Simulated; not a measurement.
Trial structure: [SH2]+, start shape: linear.

```xyz
3

S      0.0000     0.0000     0.0000
H      0.0000     0.0000     1.3117
H      0.0000     0.0000    -1.3117
```
Charge +1, spin multiplicity 2.

What does the optimisation end at, by frozen-core MP2/cc-pVDZ, unrestricted?

After 4 energy evaluations the energy has fallen by 1.88 kcal/mol and the intended bonds are there, in a shape that is linear. The end point (D∞h): saddle of order 2, 1691i, 1159i cm⁻¹. The lowest imaginary mode moves mainly H2, H3. The symmetry of the start probably held the run here.
Displaced along the imaginary mode, the structure relaxes by a further 66.9 kcal/mol and now the bonds are those of the previous point, in a shape that is bent, 94° (now against before: sorted bond angles differing by up to 86°). The end point (C2v): minimum.

Final distances S1–H2 1.365 Å, S1–H3 1.365 Å; angles at S1 94°.

At the end point <S²> of the reference = 0.76. At the first point: This linear structure has bending modes that are not degenerate, as happens for one component of a Π or Δ state; one real determinant describes such a state only in part. At the first point: The multiplicity was held at 2; other spin states were not compared, and one may lie lower. Bonds are judged by distance (1.2 times the sum of covalent radii, 1.32 for bridging hydrogen, 1.5 where pieces are held stiffly; atoms across a flat four-ring of two O, N, S or halogen bridges, and doubly bridged s-block atoms, are not joined).
